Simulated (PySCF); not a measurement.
## Pa⁵⁵⁺ (protactinium, charge +55) across methods

[Kr], closed-shell 1S. Calculation: PySCF 2.14, in an uncontracted even-tempered set (18 s from 8 bohr⁻², ratio 2.5; 14 p from 10 bohr⁻², ratio 2.5; 8 d from 18 bohr⁻², ratio 2.5; 4 f from 53 bohr⁻², ratio 2.7; 4 g from 79 bohr⁻², ratio 2.7); the spin-free X2C one-electron Hamiltonian (Gaussian nucleus).

```json
{"method": "r2SCANh", "E (hartree)": "-24875.97", "mean ε 3d (eV)": "-6406.2", "mean ε 4s (eV)": "-3896.8", "mean ε 4p (eV)": "-3542.5", "Σ⟨r²⟩ (bohr²)": "1.327", "⟨S²⟩": "0.000"}
{"method": "LDA", "E (hartree)": "-24860.22", "mean ε 3d (eV)": "-6386.8", "mean ε 4s (eV)": "-3883.8", "mean ε 4p (eV)": "-3535.7", "Σ⟨r²⟩ (bohr²)": "1.326", "⟨S²⟩": "0.000"}
{"method": "PBE0", "E (hartree)": "-24876.00", "mean ε 3d (eV)": "-6411.4", "mean ε 4s (eV)": "-3900.2", "mean ε 4p (eV)": "-3545.4", "Σ⟨r²⟩ (bohr²)": "1.326", "⟨S²⟩": "0.000"}
{"method": "r2SCAN", "E (hartree)": "-24876.17", "mean ε 3d (eV)": "-6397.6", "mean ε 4s (eV)": "-3891.5", "mean ε 4p (eV)": "-3539.1", "Σ⟨r²⟩ (bohr²)": "1.327", "⟨S²⟩": "0.000"}
{"method": "PBE", "E (hartree)": "-24876.62", "mean ε 3d (eV)": "-6387.2", "mean ε 4s (eV)": "-3885.2", "mean ε 4p (eV)": "-3535.9", "Σ⟨r²⟩ (bohr²)": "1.326", "⟨S²⟩": "0.000"}
{"method": "UHF", "E (hartree)": "-24872.08308", "mean ε 3d (eV)": "-6481.8", "mean ε 4s (eV)": "-3943.0", "mean ε 4p (eV)": "-3571.8", "Σ⟨r²⟩ (bohr²)": "1.327", "⟨S²⟩": "0.000"}
```

Task: Estimate the same row for BP86.

Result: E (hartree) = -24879.11; mean ε 3d (eV) = -6387.7; mean ε 4s (eV) = -3885.8; mean ε 4p (eV) = -3536.5; Σ⟨r²⟩ (bohr²) = 1.326; ⟨S²⟩ = 0.000.

Spin-orbit coupling, which splits the p, d and f shells strongly at this Z, is absent.

Time and hardware: 7 timed runs behind this took 1.2 to 11 s of wall time each (median 2.8 s), on 2 threads of Arm Neoverse V1. The hosts were shared with other jobs. Work shared with other runs, such as the integrals, isn't counted.
